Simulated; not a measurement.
Input:

Input:
```yaml
crystal:
  periodic: [false, false, false]
  atoms:
    - {symbol: Cs, position_ang: [-0.00000000, -0.00000000, -0.69879313]}
    - {symbol: Cl, position_ang: [0.00000000, 0.00000000, 2.26080130]}
basis:
  gaussian:
    orbitals: def2-TZVP
hamiltonian:
  xc: {name: PBE}
relax: {f_tol: 0.003, max_steps: 100}
```

Q: Which total energy does the run end on?

A: -480.26657 Eh (PBE/def2-TZVP). The basis has 66 functions.
